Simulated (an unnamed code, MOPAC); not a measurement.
Species: fluoro(trimethyl)germane, C₃H₉FGe, charge 0, multiplicity 1. SMILES: [CH3][Ge]([CH3])([CH3])[F]
Structure (B3LYP-D3(BJ)/def2-TZVP (unnamed code) minimum search):
```xyz
14

C      1.6029    -0.9233    -0.6459
Ge    -0.0031    -0.0035    -0.0178
C     -1.6031    -1.1255    -0.0492
C     -0.2671     1.7487    -0.8424
F      0.2947     0.3310     1.6956
H      1.5091    -1.1718    -1.7041
H      1.7514    -1.8439    -0.0822
H      2.4759    -0.2851    -0.5124
H     -2.4408    -0.5952     0.4027
H     -1.4266    -2.0444     0.5093
H     -1.8653    -1.3846    -1.0761
H     -1.1165     2.2540    -0.3836
H     -0.4591     1.6407    -1.9110
H      0.6223     2.3636    -0.7072
```

Wanted: vertical ionisation energy to the doublet, in eV. Conventions: open shells spin-unrestricted; LANL2DZ with its own core potentials from Na on; 6-31G* and kin with 6d, 5d where marked; each state is the SCF solution reached for its charge and spin; valence correlation only (noble-gas shells and the d and f shells of earlier blocks); PM7 with its own dispersion and hydrogen-bond terms; spin-orbit terms left out; no dispersion term unless named; non-relativistic. Ab initio and DFT rows: single points at B3LYP-D3(BJ) geometries (unnamed code). Semi-empirical rows: differences of heats of formation at the shared geometry for vertical values.

```
level                              program  vertical ionisation energy to the doublet (eV)
---------------------------------  -------  ----------------------------------------------
PM3                                  MOPAC                                           10.80
PM6                                  MOPAC                                           10.30
PM7                                  MOPAC                                           10.15
MNDO                                 MOPAC                                           11.09
HF/6-31G*                          unnamed                                           10.07
HF/6-31G* with LANL2DZ past Ar     unnamed                                           10.24
PBE/6-31G*                         unnamed                                            9.80
PBE/6-31G* with LANL2DZ past Ar    unnamed                                            9.92
B3LYP/STO-3G                       unnamed                                            7.33
B3LYP/6-31G*                       unnamed                                           10.19
B3LYP/6-31G* with LANL2DZ past Ar  unnamed                                           10.35
MP2/6-31G*                         unnamed                                           10.47
MP2/6-31G* with LANL2DZ past Ar    unnamed                                           10.58
PBE/def2-TZVPD                     unnamed                                           10.03
wB97X-V/def2-TZVPD                 unnamed                                           10.66
```

No value to compare with is used here. The 13 habitual levels span 7.33 (B3LYP/STO-3G) to 11.09 eV (MNDO); wB97X-V/def2-TZVPD gives 10.66.

The levels are drawn from those run, B3LYP/6-31G* more often than the rest, none by its result; left out are runs that failed, that the program found above a lower state of the same kind, or whose <S^2> lies over 0.5 above the pure value.
